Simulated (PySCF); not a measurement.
Compound: C6H9NO2.
Numbering: `[CH3:1][C@@H:2]1[CH2:3][O:4][C@@H:5]([C:6]#[N:7])[CH2:8][O:9]1` (hydrogens: H10, H11, H12 on C1; H13 on C2; H14, H15 on C3; H16 on C5; H17, H18 on C8)

Cartesian coordinates in Å at the PBE0-D3(BJ)/def2-SVP level; atoms count from 1:
```xyz
18
C6H9NO2 angstrom
C      2.331   -0.465    0.473
C      0.972   -0.513   -0.180
C      0.733    0.641   -1.140
O     -0.579    0.617   -1.652
C     -1.531    0.642   -0.621
C     -2.870    0.599   -1.210
N     -3.943    0.541   -1.636
C     -1.307   -0.530    0.337
O     -0.007   -0.476    0.843
H      3.130   -0.536   -0.279
H      2.454    0.474    1.034
H      2.439   -1.301    1.179
H      0.854   -1.458   -0.751
H      1.408    0.582   -2.005
H      0.921    1.597   -0.609
H     -1.443    1.584   -0.039
H     -1.488   -1.474   -0.215
H     -2.005   -0.478    1.186
```

Linear response at PBE0/def2-SVPD (PySCF, frozen core in the response, non-relativistic). One conformer (not necessarily the lowest) at the PBE0-D3(BJ)/def2-SVP geometry, without solvent, vibrations or thermal averaging.

Static isotropic polarisability: 81.85 au (12.13 Å³), principal values 67.9, 71.9, 105.8 au.

Question: What is the polarisability at 1064 nm and at the sodium D line?

Answer: 82.41 au at 1064 nm (+0.7 %), 83.71 au at 589.3 nm (+2.3 %). The rise at 589.3 nm is 3.34 times that at 1064 nm; a pure ω² law gives 3.26. The lowest singlet lies at 194 nm, shorter than both wavelengths.

Question: What is the isotropic C6 coefficient between two such molecules, C6 = (3/π)∫α(iω)² dω?

Answer: 3043 au (Eh·bohr⁶) by a ten-point quadrature over imaginary frequencies, which is 1820 eV·Å⁶ or 175 J·nm⁶/mol.

Question: Which effective excitation energy ω̄ makes London's formula C6 = (3/4)α²ω̄ exact here?

Answer: ω̄ = 4·C6/(3α²) = 0.606 Eh = 16.5 eV. A one-pole form α(ω) = α/(1 − ω²/ω̄²) fitted to the 1064 nm value gives 14.2 eV. London's choice of the ionisation energy (9.55 eV, ΔSCF at the same level) gives C6 = 1760 au, 42 % too low.

Question: What three-body coefficient follows from the one-pole estimate C9 = (3/4)·α·C6?

Answer: 187000 au. This is an estimate from the two numbers above, not a computed integral.

Question: How anisotropic is the static polarisability, by Δα² = ½[(α1 − α2)² + (α2 − α3)² + (α3 − α1)²]?

Answer: Δα = 36.1 au, or 0.44 of the isotropic value.

Question: The lowest 6 singlets have (eV, f): 6.40, 0.007; 6.98, 0.012; 7.18, 0.015; 7.40, 0.055; 7.54, 0.014; 7.60, 0.026. What share of the static polarisability do they carry in the sum over states α = Σ f/ω²?

Answer: 1.78 au, 2.2 % of α; the largest term, 0.74 au, is that of the state at 7.40 eV. Their oscillator strengths add up to 0.13. Higher states carry the rest.

Cost: about 2.3 min of CPU time on one thread; the machine was shared, so the figure is rough. This is the whole response run at PBE0/def2-SVPD, SCF included.
